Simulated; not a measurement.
Match the barriers

Saddle point of C2H8OSi, singlet (CH₄Si ([CH3][SiH]) + CH₄O ([CH3][OH]) → C₂H₈OSi (CO[SiH2]C); bonds formed: Si1–H3; dative contacts that become bonds: Si1–O4; bonds broken: H3–O4), PBE0-D4/def2-TZVP structure:

```xyz
12
angstrom
Si 0.9620 -0.4189 0.3284
C 1.6268 1.3339 0.2315
H 0.3633 -1.2811 -0.9360
O -0.5059 -0.4002 -0.8594
C -1.7527 -0.8693 -0.3680
H 0.2420 -0.4808 1.6492
H 2.3919 1.4812 1.0002
H 2.0800 1.5399 -0.7393
H 0.8252 2.0567 0.4105
H -1.6402 -1.8362 0.1356
H -2.1473 -0.1469 0.3513
H -2.4451 -0.9783 -1.2041
```

Program: an electronic-structure code. Basis: def2-TZVPP, with def2-QZVPP for the basis limit. Cores are frozen in the correlated methods. Extrapolation: Hartree–Fock as exp(−7.88 √X), correlation as X^−2.97. Four methods, as single points on the PBE0-D4 structures, gave these electronic barriers from the start structure: 0.580, 0.650, 0.875, 1.422 eV.

(1) The methods were, in alphabetical order, BLYP-D4, CCSD(T), HF, r2SCAN-D4. Which gave which? (Judge from chemistry; the calculation decides.)

The T1 diagnostic stays at or below 0.014. The restricted Hartree–Fock reference is unstable towards an unrestricted one at one or more of these structures.

Answers

(1) Computed: r2SCAN-D4 0.580; BLYP-D4 0.650; CCSD(T) 0.875; HF 1.422 eV. For comparison, CCSD(T) at an estimated basis limit (MP2 extrapolated from triple and quadruple zeta, plus CCSD(T) − MP2 in triple zeta) gives 0.849 eV.

Losses and insertions of silylenes and their heavier kin drive the gas-phase chemistry of silicon and germanium vapour deposition.

Labels in which every atom is bracketed show which atoms are joined, not bond orders.

For scale, one of the runs: CCSD(T)/def2-TZVPP, 247 basis functions (an equivalent command: `dft run in.yaml --threads 4`). Time: 96 s of wall clock on 4 CPU threads; the host was shared. Peak host memory: 5.1 GiB.
